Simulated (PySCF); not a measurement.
C₃H₄BFO₂, SMILES FB1C=COCO1. Atoms are numbered in the order given.

```xyz
11

F      0.2456     2.2829    -0.4508
B      0.1449     1.0033    -0.1184
C      1.3342     0.0629     0.1282
C      1.0258    -1.2470     0.0271
O     -0.2346    -1.7049    -0.0238
C     -1.2017    -0.8058     0.4650
O     -1.1110     0.4627    -0.0946
H      2.3843     0.3554     0.1573
H      1.7507    -2.0631    -0.0650
H     -2.1783    -1.2399     0.2168
H     -1.0772    -0.7382     1.5648
```
Charge 0, spin multiplicity 1.

Geometry optimised at PBE0-D3(BJ)/def2-SVP. This is a generated structure with no PubChem entry under its InChIKey; it may be hypothetical. One conformer was computed; it need not be the lowest.

All values below come from PySCF with HF/def2-TZVP.

Atomic charges (e):

| atom | Mulliken | meta-Löwdin | IAO |
|---|---|---|---|
| F1 | -0.35 | -0.36 | -0.39 |
| B2 | 0.70 | 0.66 | ___ |
| C3 | -0.44 | -0.39 | ___ |
| C4 | 0.15 | 0.23 | ___ |
| O5 | -0.36 | -0.41 | ___ |
| C6 | 0.25 | 0.30 | 0.25 |
| O7 | -0.42 | -0.48 | -0.51 |
| H8 | 0.13 | 0.13 | 0.16 |
| H9 | 0.14 | 0.12 | ___ |
| H10 | 0.12 | 0.12 | 0.15 |
| H11 | 0.08 | 0.08 | 0.11 |

Task: Fill in the missing entries. (Estimate from the structure and the level; the computed values follow.)

Result: 
- B2, IAO: 0.75
- C3, IAO: -0.47
- C4, IAO: 0.21
- O5, IAO: -0.42
- H9, IAO: 0.16

Task: Give the Mayer and Wiberg (Löwdin basis) orders of the bonds. (Estimate from the structure and the level; the computed values follow.)

Result: 
```
bond    Mayer  Wiberg
------  -----  ------
F1–B2    1.06    2.00
B2–C3    1.07    1.24
C3–C4    1.81    1.90
C4–O5    1.06    1.62
O5–C6    0.91    1.41
B2–O7    1.13    1.73
C6–O7    0.96    1.43
C3–H8    0.97    0.82
C4–H9    0.97    0.86
C6–H10   0.98    0.90
C6–H11   0.99    0.89
```
